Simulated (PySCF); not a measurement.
Members of one family of related compounds. Computed with TDDFT CAM-B3LYP/def2-SVPD, vertical, gas phase, core orbitals frozen in the response in PySCF. Geometries: PBE0-D3(BJ)/def2-SVP; one conformer of each isolated species. Triplets are in the Tamm–Dancoff approximation.

Task: Rank by computed LUMO energy, lowest first.
A. `C[S@@](=O)CC(=O)O[SiH3]`
B. `COB(CC(=O)O[SiH3])OC`
C. `C(CB(F)F)(=O)O[SiH3]`
D. `CC(C)(C)CC(=O)O[SiH3]`
E. `N#CCC(=O)O[SiH3]`

Result: A (0.15 eV), E (0.32 eV), C (0.55 eV), B (0.71 eV), D (0.88 eV).

```
                 SMILES  LUMO (eV)  α (au)  S1 (eV)  T1 (eV)  first f ≥ 0.01 (nm)  f (S1)    S1 mainly
C[S@@](=O)CC(=O)O[SiH3]       0.15    94.9     5.43     4.95                  228   0.041    H→L (89%)
       N#CCC(=O)O[SiH3]       0.32    70.5     5.88     5.40                  153   0.001    H→L (70%)
     O=C(CB(F)F)O[SiH3]       0.55    68.7     5.94     5.44                  162   0.001  H→L+1 (61%)
   COB(CC(=O)O[SiH3])OC       0.71   101.1     5.88     5.39                  165   0.004  H→L+1 (73%)
  CC(C)(C)CC(=O)O[SiH3]       0.88   104.6     5.75     5.26                  162   0.001  H→L+1 (56%)
```

H and L stand for HOMO and LUMO.

Cost: 5 timed runs behind this (TDDFT CAM-B3LYP/def2-SVPD; inputs of 12 to 23 atoms) took 2.9 to 23 min of wall time each (median 5.7 min), on one thread of various Arm Neoverse processors. The hosts were shared with other jobs.
